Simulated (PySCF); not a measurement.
C₂H₆BNO, singlet, at a GFN2-xTB geometry; BHANDHLYP/6-31G, TDA in PySCF.

A correct input:

Here is a job for PySCF.
```python
from pyscf import gto, scf, dft, tdscf

mol = gto.Mole()
mol.atom = '''
    B     0.205446    0.400760    0.183875
    C    -0.639793   -0.449080   -0.829762
    C    -0.841836   -1.755472   -0.721244
    H    -1.087509    0.067802   -1.672924
    H    -1.428103   -2.321492   -1.429916
    H    -0.417137   -2.309558    0.099331
    O     0.789733   -0.217345    1.244277
    H     1.289248    0.358857    1.821459
    N     0.342934    1.785795   -0.023714
    H     0.865629    2.399681    0.578035
    H    -0.077992    2.266416   -0.797550
'''
mol.basis = '6-31g'
mol.charge = 0
mol.spin = 0
mol.verbose = 4
mol.build()

mf = dft.RKS(mol)
mf.xc = 'bhandhlyp'
mf.kernel()
td = mf.TDA()
td.nstates = 5
td.kernel()
td.analyze()
```

It converges to -234.52205 Eh.

Edit:
```diff
 mf.kernel()
-td = mf.TDA()
+td = mf.TDDFT_TDA()
 td.nstates = 5
```

### Question
Predict the outcome of the edited job.

### Answer
The class name is misspelt. The run stops with an error: `AttributeError: 'RKS' object has no attribute 'TDDFT_TDA'`.

Edit:
```diff
 '''
-mol.basis = '6-31g'
+mol.basis = 'sto-3g'
 mol.charge = 0
```

### Question
Predict the outcome of the edited job.

### Answer
A minimal basis was used for excited states. The run ends without an error and gives excitation energies of 8.62, 8.70, 9.37, 9.51, 10.47 eV, where the correct input gives 7.56, 7.80, 8.21, 8.24, 8.88 eV.

Edit:
```diff
 td = mf.TDA()
-td.nstates = 5
+td.nstate = 5
 td.kernel()
```

### Question
What happens when this is run?

### Answer
td.nstate is no attribute, so the default of three states ran. The run ends without an error and gives excitation energies of 7.56, 7.80, 8.21 eV, where the correct input gives 7.56, 7.80, 8.21, 8.24, 8.88 eV.
